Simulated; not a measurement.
The gradient vanishes at this geometry of GeCl4 (point group Td).

```xyz
5

Cl    -0.9403    -1.5147    -1.1414
Ge     0.0000     0.0001     0.0001
Cl     2.0681    -0.4215     0.1645
Cl    -0.2652     1.8706    -0.9551
Cl    -0.8627     0.0657     1.9321
```
Charge 0, spin multiplicity 1.

A frequency calculation with PBE0/def2-TZVP, restricted follows. What does it show?

Minimum. Harmonic wavenumbers (cm⁻¹): 123, 123, 169, 169, 169, 397, 462, 462, 462.
